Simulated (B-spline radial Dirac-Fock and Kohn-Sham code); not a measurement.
## Compton profile of Bk³⁺

System: the Bk³⁺ ion, [Rn] 5f6 7s2 (an excited configuration).

These are calculated numbers from a radial atomic solver; the model is the impulse approximation on Dirac-Fock orbitals of the configuration average with a finite nucleus. pz is in atomic units of momentum; subshell profiles are per electron, for a selection of subshells; open shells are spread over both j values by their weights.

| pz | J total | J 5f7/2 | J 6p1/2 | J 7s1/2 |
| --- | --- | --- | --- | --- |
| 0 | 11.20 | 0.143 | 0.321 | 1.09 |
| 0.1 | 11.07 | 0.143 | 0.321 | 1.03 |
| 0.15 | 10.91 | 0.143 | 0.321 | 0.960 |
| 0.21 | 10.65 | 0.143 | 0.321 | 0.846 |
| 0.31 | 10.14 | 0.143 | 0.320 | 0.628 |
| 0.46 | 9.384 | 0.143 | 0.315 | 0.333 |
| 0.67 | 8.601 | 0.143 | 0.296 | 0.127 |
| 0.98 | 7.768 | 0.143 | 0.242 | 0.0923 |
| 1.4 | 6.638 | 0.139 | 0.142 | 0.0567 |
| 2.1 | 5.386 | 0.120 | 0.0376 | 0.00979 |
| 3.1 | 4.158 | 0.0740 | 0.0196 | 0.00700 |
| 4.5 | 2.782 | 0.0260 | 0.0106 | 0.00139 |
| 6.5 | 1.961 | 0.00437 | 0.00221 | 0.000877 |
| 9.6 | 1.245 | 0.00192 | 0.00148 | 0.000170 |
| 14 | 0.6623 | 0.00125 | 0.000249 | 0.000103 |
| 20 | 0.3370 | 0.000341 | 0.000182 | 1.98e-05 |
| 30 | 0.1377 | 3.20e-05 | 2.77e-05 | 1.02e-05 |
| 44 | 0.05205 | 1.67e-06 | 1.23e-05 | 2.24e-06 |
| 64 | 0.01865 | < 1e-6 | 6.91e-06 | < 1e-6 |
| 94 | 0.006484 | < 1e-6 | 1.77e-06 | < 1e-6 |
| 140 | 0.002035 | < 1e-6 | < 1e-6 | < 1e-6 |

J(0) = 11.20. The 7s1/2 subshell gives the largest part, 20 %.

Mean momentum ⟨p⟩ by subshell (a.u.): 1s1/2 124, 2s1/2 43.9, 2p1/2 56.7, 2p3/2 44.0, 3s1/2 21.5, 3p1/2 25.6, 3p3/2 21.8, 3d3/2 26.2, 3d5/2 25.1, 4s1/2 11.6, 4p1/2 13.0, 4p3/2 11.5, 4d3/2 13.0, 4d5/2 12.5, 4f5/2 13.8, 4f7/2 13.6, 5s1/2 5.92, 5p1/2 6.38, 5p3/2 5.65, 5d3/2 5.80, 5d5/2 5.59, 5f5/2 4.77, 5f7/2 4.67, 6s1/2 2.66, 6p1/2 2.72, 6p3/2 2.32, 7s1/2 1.07.
